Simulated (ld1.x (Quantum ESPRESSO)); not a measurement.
# Logarithmic derivatives: aluminium, PAW

aluminium (Al), PAW, made with ld1.x (Quantum ESPRESSO) 7.5 (PBE, scalar-relativistic). Core [Ne], reference 3s2 3p0.5 (charge +0.5). Waves: 3s (bound): rcut 2.05, rcutus 2.50 bohr; 3s channel at -0.45 Ry: rcut 2.05, rcutus 2.50 bohr; 3p (bound): rcut 2.25, rcutus 3.05 bohr; 3p channel at 3.3 Ry: rcut 2.25, rcutus 3.05 bohr. Local part: all-electron potential smoothed inside 2.10 bohr (lloc = -1). Core correction: a·sin(br)/r model core, default radius (ld1.x builds one for every PAW set, though the input has nlcc=.false.). Augmentation charge: PSQ, inside the norm-conserving radii.

The phase is arctan(r·u′/u) with u = r·R(r), unwrapped; energies in Ry, scanned from -3 to 5 Ry. A pole is an energy at which the radial function vanishes at the test radius. The pseudo phase is shifted by a multiple of π to meet the all-electron one at the reference energy, and phase errors are pseudo minus all-electron; the curves can meet again beyond the range given. Levels narrower than the energy grid can be missing from the lists of poles.

| channel | radius (bohr) | reference energy (Ry) | poles, all-electron | poles, pseudo | unbroken range about the reference energy with phases within 0.05 rad | phase error 1 Ry above the reference energy (rad) |
| --- | --- | --- | --- | --- | --- | --- |
| s | 3.29 | -0.82 | -0.36, 3.77 | -0.36, 3.41 | below 1.4 | -0.000 |
| p | 3.29 | -0.42 | 0.29, 4.33 | 0.28, 4.28 | below 1.7 | -0.005 |

Phases in the p channel:

| E (Ry) | all-electron | pseudo |
| --- | --- | --- |
| -3.00 | 1.373 | 1.373 |
| -2.52 | 1.349 | 1.348 |
| -2.04 | 1.312 | 1.311 |
| -1.56 | 1.248 | 1.246 |
| -1.08 | 1.095 | 1.092 |
| -0.60 | 0.255 | 0.253 |
| -0.12 | -1.331 | -1.333 |
| 0.36 | -1.595 | -1.599 |
| 0.84 | -1.725 | -1.732 |
| 1.32 | -1.884 | -1.901 |
| 1.80 | -2.344 | -2.405 |
| 2.28 | -3.924 | -3.964 |
| 2.76 | -4.437 | -4.441 |
| 3.24 | -4.582 | -4.582 |
| 3.72 | -4.654 | -4.654 |
| 4.20 | -4.702 | -4.705 |
| 4.68 | -4.741 | -4.750 |

The calculation behind this took 1 s (wall time) on one thread (processor not recorded).
